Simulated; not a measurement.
Mulliken charges of CH6SeSiSn, SMILES `[CH2]1[Se][SiH2][SnH2]1` from PBE/def2-TZVPP (PBE0-D4/def2-TZVP geometry).

```tsv
atom	x (Å)	y (Å)	z (Å)	charge (e)
C1	-1.234	0.830	-0.377	-0.447
Se2	-1.664	-1.090	-0.202	-0.090
Si3	0.506	-1.640	0.318	0.014
Sn4	0.891	0.874	0.078	0.533
H5	-1.464	1.152	-1.391	0.146
H6	-1.840	1.393	0.332	0.146
H7	0.656	-2.264	1.661	-0.045
H8	1.141	-2.556	-0.669	-0.045
H9	1.252	1.795	1.472	-0.106
H10	1.840	1.456	-1.219	-0.106
```

Task: By hand: the dipole of these point charges (1 e Å = 4.8032 D).

Result: Σ q r = (0.292, 0.414, 0.007) e Å, of length 0.507 e Å = 2.44 D.

Task: How does the dipole of the full density compare? (Estimate.)

Result: The calculation gave: (0.161, 0.222, 0.003) e Å, 1.32 D; the point charges give 1.85 times that, at 1° from its direction.

Point charges leave out the atoms' own dipoles, such as those of lone pairs, and Mulliken's split depends on the basis, so the two needn't agree.

Wall-clock times of runs on this molecule (10 atoms): PBE0-D4/def2-TZVPP single point, 5.5 s; PBE0-D4/def2-TZVP relaxation, 53 s; PBE0-D4/def2-TZVP vibrational analysis, 4.5 min. They ran on 4 threads of Intel Xeon Platinum 8259CL. The hosts were shared, so the times are rough. The program was a development build.
